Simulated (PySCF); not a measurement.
Species: cyclo[28]carbon `C1#CC#CC#CC#CC#CC#CC#CC#CC#CC#CC#CC#CC#CC#C1`, charge 0, multiplicity 1, gas phase. Level: CAM-B3LYP-D3(BJ)/def2-SVP (PySCF). The geometry has D14h symmetry (within 0.05 Å) and had no frequency check at the DFT level, so a distortion to lower symmetry isn't ruled out. 1 Ha = 27.2114 eV.

| state (all at the geometry of the parent) | total energy (Ha) |
|---|---|
| parent, N electrons | -1064.75352 |
| N − 1 electrons | -1064.46552 |
| N + 1 electrons | -1064.84758 |

The lowest singlet excitation (Tamm–Dancoff, same level and geometry) is 2.14 eV; the HOMO lies at -7.42 eV against the vacuum level. Excitations are Tamm–Dancoff values on a coarser integration grid. The basis has no diffuse functions, so Rydberg states are missing or too high.

### Question
Work out the vertical ionisation energy, the vertical electron affinity and the fundamental gap. How much is the lowest singlet exciton bound, and how far is −ε(HOMO) from the ionisation energy?

### Answer
IE = E(N − 1) − E(N) = 0.28800 Ha = 7.84 eV. EA = E(N) − E(N + 1) = 0.09406 Ha = 2.56 eV. Both are measured against an electron at rest far away. Fundamental gap IE − EA = 5.28 eV. The basis has no diffuse functions, which puts the anion too high, so the affinity is too small and the gap too large. Exciton binding = fundamental gap − S1 = 5.28 − 2.14 = 3.14 eV for the lone molecule; screening in a film lowers it. IE − (−ε(HOMO)) = 7.84 − 7.42 = 0.42 eV, which is zero for the exact functional.
